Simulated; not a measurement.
Pulling on the B1–H2 bond in CH5BSe (SMILES CB[SeH]) (multiplicity 1 held, fragments rigid). Energies count from the point at 1.189 Å.
Geometry at that point (charge 0, multiplicity 1):
| atom | x (Å) | y (Å) | z (Å) |
|---|---|---|---|
| B | -0.1528 | -0.5534 | 1.0626 |
| H | -1.1320 | -0.5894 | 1.7355 |
| C | 1.1691 | -1.2645 | 1.4816 |
| H | 0.9786 | -2.3331 | 1.6320 |
| H | 1.4936 | -0.8885 | 2.4585 |
| H | 2.0000 | -1.1608 | 0.7826 |
| Se | -0.2340 | 0.4253 | -0.5976 |
| H | -1.6347 | 0.8649 | -0.4932 |

Restricted levels (R-, RO-) in cc, def2 and unpolarised 6-31G sets keep to the state of the molecule at rest. Active spaces are followed from a long bond inwards. Curves can end on different states.

Cores are frozen in the correlated methods. Filled d and f shells under p-block atoms count as core.

Programs: an electronic-structure code (Gaussian orbitals).

R-PBE/cc-pVTZ gives 5.396 eV for the energy at R = 3.804 Å.

Where do these levels fall relative to PBE: R-r2SCAN/cc-pVTZ, R-wB97X-V/cc-pVTZ, R-MP2/cc-pVTZ, R-CCSD(T)/cc-pVTZ, SC-NEVPT2 on CASSCF(2,2)/cc-pVTZ, FIC-MRCISD+Q on CASSCF(2,2)/cc-pVTZ.

R-r2SCAN/cc-pVTZ 0.336; R-wB97X-V/cc-pVTZ 1.319; R-MP2/cc-pVTZ 0.748; R-CCSD(T)/cc-pVTZ -1.351; SC-NEVPT2 on CASSCF(2,2)/cc-pVTZ -0.878; FIC-MRCISD+Q on CASSCF(2,2)/cc-pVTZ -0.744 eV. 3 of 6 lie above PBE; the widest gap is to R-CCSD(T)/cc-pVTZ. With the bond stretched this far, restricted CCSD(T) breaks down and drops below both multireference levels: its value is a failure of the method, not the bond's true energy.

Doubts at one or more of the structures used: a restricted determinant that unrestricted orbitals would lower (R-PBE/cc-pVTZ, R-r2SCAN/cc-pVTZ, R-wB97X-V/cc-pVTZ, R-MP2/cc-pVTZ, R-CCSD(T)/cc-pVTZ); other coupled-cluster roots lie near (R-CCSD(T)/cc-pVTZ); T1 above 0.05 (R-CCSD(T)/cc-pVTZ).

The program is a code for electronic structure.
